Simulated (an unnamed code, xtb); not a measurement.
One start relaxed at several levels (xtb for GFN2-xTB, else the unnamed code in def2-TZVP; correlated levels with the program's default frozen cores; the unnamed code runs unrestricted): OH3, start shape: pyramidal, angles summing to 284°.

```xyz
4

O      0.1159     0.2458     0.2587
H     -0.0809     0.5071    -0.6269
H     -0.6760    -0.2570     0.3657
H      0.6409    -0.4959     0.0024
```
Charge 0, spin multiplicity 2.

Bonds are judged by distance (1.2 times the sum of covalent radii, 1.32 for bridging hydrogen, 1.5 where pieces are held stiffly; atoms across a flat four-ring of two O, N, S or halogen bridges, and doubly bridged s-block atoms, are not joined).

The multiplicity alone is fixed; the levels may sit in different spatial states.

| level | first stationary point | lowering from it (kcal/mol) | final structure | point group | O–H bonds (Å) | lowest mode (cm⁻¹) | rough cost (core-s, shared machine) |
|---|---|---|---|---|---|---|---|
| GFN2-xTB | minimum | 0.0 | complex of H2O + H (closest contact O···H 2.2 Å), O.[H] | Cs | 0.960 | 259 | - |
| HF | minimum | 0.0 | same bonds, pyramidal, angles summing to 327° | C3v | 1.003 | 850 | 2 |
| MP2 | minimum | 0.0 | same bonds, pyramidal, angles summing to 322° | C3v | 1.038 | 785 | 6 |
| CCSD(T) | minimum | 0.0 | same bonds, pyramidal, angles summing to 322° | C3v | 1.038 | 801 | 60 |

GFN2-xTB: Another start of this set ends 0.26 kcal/mol lower at this level (H2O + H, closest contact H···H 1.46 Å; Cs).
GFN2-xTB: Which piece holds the spin is not read from the run.
GFN2-xTB: This xTB method has no spin polarisation; the multiplicity only sets the occupations.
HF: At the end point <S²> = 0.75.
MP2: At the end point <S²> of the reference = 0.75.
CCSD(T): At the end point <S²> of the reference = 0.76.
